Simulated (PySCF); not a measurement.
Isomers of C7H15P, from PBE0-D3(BJ)/def2-SVP geometry optimisation, gas phase (PySCF 2.14.0). One conformer each, no zero-point energy, no frequencies.

Task: Which is lowest in electronic energy at this level?
A. `[CH3:1][CH2:2][CH2:3][P:4]1[CH2:5][CH:6]([CH3:7])[CH2:8]1` with C1–C2–C3–P4 177°, C2–C3–P4–C5 162°, C3–P4–C5–C6 -83°, P4–C5–C6–C7 -143°, C5–C6–C8–P4 18°, C3–P4–C8–C6 83°: A = 3536, B = 815.0, C = 770.2 MHz, dipole 1.39 D
B. `[CH2:1]=[C:2]([CH3:3])[PH:4][CH2:5][CH2:6][CH2:7][CH3:8]` with C1–C2–P4–C5 -116°, C2–P4–C5–C6 -168°, P4–C5–C6–C7 -176°, C5–C6–C7–C8 180°: A = 4309, B = 589.5, C = 563.6 MHz, dipole 1.48 D
C. `C=CP(C)(C)(C)C=C`: A = 2162, B = 1308, C = 1189 MHz, dipole 0.24 D

Result: A. That is `CCCP1CC(C)C1`, 9.7 kcal/mol below the next.

```csv
SMILES,mapped SMILES,E (Eh),relative (kcal/mol),relative (kJ/mol),dipole (D)
CCCP1CC(C)C1,[CH3:1][CH2:2][CH2:3][P:4]1[CH2:5][CH:6]([CH3:7])[CH2:8]1,-616.36660,0.0,0.0,1.39
C=C(C)PCCCC,[CH2:1]=[C:2]([CH3:3])[PH:4][CH2:5][CH2:6][CH2:7][CH3:8],-616.35119,9.7,40.5,1.48
C=CP(C)(C)(C)C=C,[CH2:1]=[CH:2][P:3]([CH3:4])([CH3:5])([CH3:6])[CH:7]=[CH2:8],-616.24464,76.5,320.2,0.24
```

As drawn, the lowest has a four-membered ring, which the highest lacks; the highest has a C=C bond outside aromatic rings, which the lowest lacks.

Time and hardware: 3 timed runs behind this (PBE0-D3(BJ)/def2-SVP geometry optimisation; inputs of 23 atoms) needed 2.5 to 3 min of wall time each, on one thread of various Arm Neoverse and Intel Xeon processors. The hosts were shared with other jobs, which can slow a run.
